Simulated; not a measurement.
Values are calculated unless marked as measured or tabulated.
Species: At53+. Configuration: [Ar] 3d10 4s2 4p2.

Code: a radial shooting solver on a logarithmic mesh with Libxc functionals. Model: scalar-relativistic Kohn-Sham, BLYP, spin-polarised, spherical densities, finite nucleus; open shells are filled with parallel spins first (spin-orbit coupling, left out, can overturn this in heavy ions); Fermi nuclear charge, rms radius 5.5391 fm.

Energy parts (eV):
total: -563261.63
kinetic: 650754.48
electron-nucleus: -1306101.73
Hartree: 100162.95
exchange-correlation: -8077.33

Orbitals (lengths in bohr, moments of r in powers of bohr; <r^-3> diverges for s and p1/2):
orbital,occ.,eigenvalue (eV),<r^4>,<r^-3>,<r^2>
1s up,1,-98834.17,2.953e-07,-,0.0003252
1s down,1,-98831.51,2.953e-07,-,0.0003252
2s up,1,-20310.33,0.00004162,-,0.004893
2s down,1,-20308.89,0.00004161,-,0.004893
2p up,3,-17724.50,0.00003527,34310,0.004216
2p down,3,-17722.31,0.00003527,34310,0.004216
3s up,1,-7031.288,0.001381,-,0.03045
3s down,1,-7028.834,0.001379,-,0.03043
3p up,3,-6291.084,0.001526,8422,0.03146
3p down,3,-6288.300,0.001522,8424,0.03143
3d up,5,-5598.432,0.001124,1005,0.02569
3d down,5,-5595.889,0.001121,1005,0.02566
4s up,1,-3426.754,0.01909,-,0.1176
4s down,1,-3413.482,0.01910,-,0.1175
4p up,2,-3147.226,0.02231,2928,0.1263
4p down,0,-3133.872,0.02237,2933,0.1264

The highest occupied level is 4p up at -3147.2 eV. The electron density at the nucleus is 3.817e+06 e/bohr^3 (large components only). For comparison, the ionisation energy in NIST's Atomic Spectra Database is 3312 eV (theoretical). In exact Kohn-Sham theory the highest level is minus the ionisation energy, but local and semilocal functionals leave it too shallow, through self-interaction and a potential that decays too fast; potentials with the right tail come closer. The spin density at the nucleus is -91.29 e/bohr^3 (1s -60.38, 2s 16.22, 3s 2.56, 4s -49.69). Spin moment in Bohr magnetons: 2. The density falls to 0.001 e/bohr^3 at r = 0.83 bohr. Summed over all electrons, <r^2> = 1.030 bohr^2, which gives a Langevin (diamagnetic) susceptibility term of -0.816 x 10^-6 cm^3/mol.

Timing: the calculation behind this took 0.17 s on one thread (processor not recorded).
